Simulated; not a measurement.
The numbers below are computed, except where a source is named.
All-electron atom: Es LII in [Kr] 4d10 4f2.

Level of theory: non-relativistic Kohn-Sham, r2SCAN, spin-polarised, spherical densities, point nucleus; open shells are filled with parallel spins first (spin-orbit coupling, left out, can overturn this in heavy ions); meta-GGA in the generalised Kohn-Sham scheme; relativity is left out, which matters for an element this heavy (a radial shooting solver on a logarithmic mesh with Libxc functionals).

Energy parts (Ry):
| part | energy |
|---|---|
| total | -57562.4072 |
| kinetic | 57556.5438 |
| electron-nucleus | -127199.6605 |
| Hartree | 12857.9957 |
| exchange-correlation | -777.2861 |

Orbitals (lengths in bohr, moments of r in powers of bohr; <r^-3> diverges for s and p1/2; r(max) is where P^2 peaks; r(90%) holds 90 % of the orbital's charge):
| orbital | occ. | eigenvalue (Ry) | <r^-3> | <r^4> | r(max) | r(90%) |
|---|---|---|---|---|---|---|
| 1s up | 1 | -8785.918 | - | 2.441e-07 | 0.01014 | 0.0271 |
| 1s down | 1 | -8785.918 | - | 2.441e-07 | 0.01014 | 0.0271 |
| 2s up | 1 | -1697.259 | - | 0.00003769 | 0.05473 | 0.0975 |
| 2s down | 1 | -1697.238 | - | 0.00003768 | 0.05473 | 0.0975 |
| 2p up | 3 | -1651.077 | 35370 | 0.00002328 | 0.04234 | 0.0865 |
| 2p down | 3 | -1651.064 | 35370 | 0.00002327 | 0.04234 | 0.0865 |
| 3s up | 1 | -567.6655 | - | 0.001129 | 0.1465 | 0.227 |
| 3s down | 1 | -567.1049 | - | 0.001128 | 0.1465 | 0.227 |
| 3p up | 3 | -545.4313 | 8329 | 0.0009692 | 0.1371 | 0.219 |
| 3p down | 3 | -544.9277 | 8342 | 0.0009675 | 0.1371 | 0.219 |
| 3d up | 5 | -504.2634 | 1517 | 0.0006050 | 0.1067 | 0.196 |
| 3d down | 5 | -503.9125 | 1520 | 0.0006034 | 0.1066 | 0.195 |
| 4s up | 1 | -258.5366 | - | 0.01598 | 0.3049 | 0.437 |
| 4s down | 1 | -258.1422 | - | 0.01604 | 0.3051 | 0.437 |
| 4p up | 3 | -247.9647 | 2639 | 0.01559 | 0.2997 | 0.435 |
| 4p down | 3 | -247.5490 | 2629 | 0.01565 | 0.2999 | 0.435 |
| 4d up | 5 | -228.7923 | 463.2 | 0.01412 | 0.2835 | 0.427 |
| 4d down | 5 | -228.3183 | 461.2 | 0.01419 | 0.2837 | 0.427 |
| 4f up | 2 | -204.2784 | 132.2 | 0.009970 | 0.2296 | 0.394 |
| 4f down | 0 | -203.6569 | 132.0 | 0.01004 | 0.2297 | 0.395 |

The highest occupied level is 4f up at -2779.3 eV. Virial ratio -V/T = 2.00010. For comparison, the ionisation energy in NIST's Atomic Spectra Database is 2760 eV (theoretical). In exact Kohn-Sham theory the highest level is minus the ionisation energy, but local and semilocal functionals leave it too shallow, through self-interaction and a potential that decays too fast; potentials with the right tail come closer. The electron density at the nucleus is 7.018e+05 e/bohr^3.

Run time: the calculation behind this needed 0.2 s on one thread (processor not recorded).
